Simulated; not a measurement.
Calculated with an electronic-structure code (gas phase, PBE0-D4/def2-TZVP geometries, no zero-point term in ΔE). CCSD(T)/CBS adds triple-zeta CCSD(T) − MP2 to the extrapolated MP2 energy (def2 sets, frozen cores). This one scheme is used for every species. DFT in def2-TZVPP. For Ge outer-core shells are correlated without core-valence functions, which leaves a few kJ/mol of doubt a bond. Scalar relativity is left out up to krypton. Each species was taken in one conformer, which may not be the lowest. Close contacts that the SMILES don't draw, and that count in the energies: Ge···O 2.15 Å in `CC(=O)[O][Ge]([F])([F])[F]`.

Reaction (substitution at a C–O bond): `COC(C)=O` + `[OH][Ge]([F])([F])[F]` → `CC(=O)[O][Ge]([F])([F])[F]` + CH₃OH

CCSD(T)/CBS gives +22.5 kJ/mol.

Q: Another level gave +17.6 kJ/mol. Which?
A. BHLYP-D4/def2-TZVPP
B. r2SCANh-D4/def2-TZVPP
C. MP2/def2-TZVPP
D. LDA (SPW92)/def2-TZVPP

A: B. r2SCANh-D4 17.6, BHLYP-D4 26.9, LDA (SPW92) 11.8, MP2/def2-TZVPP 22.5 kJ/mol.

Largest T1 diagnostic among the species: 0.014.

At CCSD(T), def2-SVP lies +6.8 kJ/mol from the extrapolated value and def2-TZVPP −2.3 kJ/mol. In def2-TZVPP, CCSD(T) changes the Hartree–Fock value by −18.0 kJ/mol (the triples alone add −3.5 kJ/mol) and MP2 changes it by −15.7 kJ/mol.

CCSD(T)/CBS has its own doubt, a few kJ/mol and more with outer-core shells, so smaller differences from it don't rank the levels.

Wall times of runs on species here (6 to 11 atoms): PBE0-D4/def2-TZVPP single point (4 runs), 1.2 to 7 s each on 2 to 4 threads, plus one NVIDIA H100 GPU for one of the runs; PBE0-D4/def2-TZVP vibrational analysis (4 runs), 29 s to 2.4 min each on 2 to 4 threads, plus one NVIDIA H100 GPU for one of the runs. They ran on AMD EPYC 7R13 or Arm Neoverse V1 (where recorded). Some hosts and some GPUs were shared, and the program was a development build.
